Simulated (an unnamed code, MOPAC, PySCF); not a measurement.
Species: GeH2, net charge 0, singlet state. SMILES: [GeH2]
Geometry: optimised at B3LYP-D3(BJ)/def2-TZVP (unnamed code).

Wanted: vertical ionisation energy to the doublet, in eV. Conventions: dispersion terms only where a functional's name holds one; each state is the SCF solution reached for its charge and spin; 6-31G* and kin with 6d, 5d where marked; non-relativistic; open shells spin-unrestricted; no spin-orbit coupling. First-principles rows: single points at B3LYP-D3(BJ) geometries (unnamed code). Semi-empirical rows: differences of heats of formation at the shared geometry for vertical values. The Hartree-Fock reference of [GeH2] (GeH2) is unstable towards a lower, spin-broken solution.

```csv
species,coefficient,"E at HF/6-31G* (unnamed code), Eh","E at M06-2X/def2-TZVPD (PySCF), Eh","heat of formation at PM3 (MOPAC), kcal/mol"
"charge 1, doublet",+1,-2075.87391,-2077.79971,291.17
"charge 0, singlet",-1,-2076.18518,-2078.13994,77.67
```

 1 Eh = 27.2114 eV and 1 eV = 23.0605 kcal/mol.

Q: Compute it at each level from the table.

A: 
- HF/6-31G*: the sum of coefficient times E is 0.31127 Eh, or 8.470 eV. Result: 8.47 eV.
- M06-2X/def2-TZVPD: the sum of coefficient times E is 0.34023 Eh, or 9.258 eV. Result: 9.26 eV.
- PM3: the sum of coefficient times heat of formation is 213.50 kcal/mol, or 9.26 eV.
